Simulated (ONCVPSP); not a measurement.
**Plane-wave convergence, ONCV potential for In**

```
Element                 : In
Generator               : ONCVPSP 4.0.1
Type                    : optimised norm-conserving Vanderbilt (ONCV)
Functional              : PBE
Relativity              : scalar-relativistic
Frozen core             : [Kr] 4d10
Valence charge          : 3
Reference configuration : 5s1.5 5p1.5
Partial waves           : 5s: rc 1.95 bohr, ncon 4, nbas 8, qcut 2.9 1/bohr, 2 projectors, debl 0.7 Ha; 5p: rc 2.65 bohr, ncon 3, nbas 7, qcut 3.2 1/bohr, 2 projectors, debl 2.8 Ha; d scattering state at 0.15 Ha: rc 2.75 bohr, ncon 5, nbas 8, qcut 3.5 1/bohr, 2 projectors, debl 1.7 Ha
Local potential         : polynomial inside 1.50 bohr (lpopt 5, dvloc0 0 Ha)
Core correction         : Teter function, fcfact 2.5, rcfact 1.75
```

Q: For each optimised wave give the share of its norm inside rc, the residual kinetic energy above qcut (Ha) and the cutoffs (Ha) for errors of 10, 1, 0.1 and 0.01 mHa per electron.

A:

| wave | norm inside rc | residual KE | 10 mHa | 1 mHa | 0.1 mHa | 0.01 mHa |
| --- | --- | --- | --- | --- | --- | --- |
| 5s | 0.262 | 4.1e-03 | 3.5 | 8.8 | 32.4 | 42.2 |
| s projector 2 | 0.138 | 5.8e-03 | 3.7 | 17.3 | 56.6 | 65.3 |
| 5p | 0.284 | 8.0e-05 | 0.9 | 3.1 | 5.2 | 21.2 |
| p projector 2 | 0.142 | 2.7e-02 | 5.9 | 24.7 | 35.2 | 64.8 |
| d projector 1 | 0.083 | 5.5e-03 | 4.7 | 21.9 | 28.5 | 31.9 |
| d projector 2 | 0.193 | 2.2e-01 | 28.1 | 36.9 | 41.3 | 47.6 |

The occupied waves need 8.8 Ha and 32 Ha for 1 and 0.1 mHa. The cutoffs count occupied waves only; projector 2 of the d channel, the hardest unoccupied one, needs 37 Ha at the loose tolerance. Note: ghosts flagged at negative energy: s at -16.2 eV, d at -2.21 eV; GHOST(+) flagged for p at 82.7 eV, d at 204.0 eV. A true bound ghost makes a file unfit for plane-wave use. Its largest configuration-test error is -400 meV.

Time and hardware: the ONCVPSP run behind this took 5.2 s on one thread (processor not recorded).
